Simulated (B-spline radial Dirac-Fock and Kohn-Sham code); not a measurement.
Level of theory: Dirac-Fock energy differences between relaxed states, corrected for Breit and QED terms; a radial atomic solver. Electron correlation is not included.

**Question.** Identify the element and charge state from the binding energies below (tabulated ground configuration; the least bound level is included).

```
level  binding energy (eV)
2p3/2              20505.8
   3s               7113.6
3p1/2               6691.5
4d5/2               1093.7
5p3/2                387.5
5d3/2                263.4
   5f                113.9
```

**Answer.** Es⁷⁺: Z = 99 with 92 electrons, [Rn] 5f6.

**Question.** An atom or ion in its tabulated ground configuration has these computed binding energies (the last is its least bound level). Which is it?

```
level  binding energy (eV)
    K              48754.3
   L1               9604.9
   L2               9188.9
   L3               8586.9
   M2               3208.9
   M3               3071.8
 M4,5               2793.6
```

**Answer.** Sm³⁸⁺: Z = 62 with 24 electrons, [Ar] 3d6. The hydrogen-like estimate √(E/Ry) = 59.9 for the K level lies 2.1 below Z (screening lowers it, relativity raises it); the outermost level, at 2793.6 eV, fixes the charge.
